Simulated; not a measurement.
Coupled-cluster diagnostics for Be2Cl5⁻ (the lowest singlet isomer of a short search).

Geometry of the singlet (PBE-D4/def2-SVPD):

```tsv
atom	x (Å)	y (Å)	z (Å)
Be1	-0.920	0.075	1.204
Be2	0.777	-0.063	-1.016
Cl3	-0.490	-1.544	0.155
Cl4	0.079	1.575	0.391
Cl5	-2.077	0.177	2.717
Cl6	2.664	-0.435	-0.680
Cl7	-0.033	0.215	-2.771
```

Correlated methods freeze 25 core orbitals. The structure comes from a short search, and lower isomers may exist.

Estimate the CCSD(T) correlation energy, the shares of MP2 and (T), T1 and the reference's ⟨S²⟩ for: charge -1, singlet, own geometry in def2-SVPD; and the rough time on 4 threads of Arm Neoverse V2 on a shared host.


| state | basis | correlation (eV) | MP2 share (%) | (T) share (%) | T1 | ⟨S²⟩ (pure) | wall time |
| --- | --- | --- | --- | --- | --- | --- | --- |
| charge -1, singlet, own geometry | def2-SVPD | -24.198 | 91.1 | 2.6 | 0.008 | 0.00 (0.00) | 32 s |
Customary marks for T1 are 0.02 (closed shells), 0.045 (open shells) and about 0.05 (3d metals). T1 stays under 0.02 throughout.
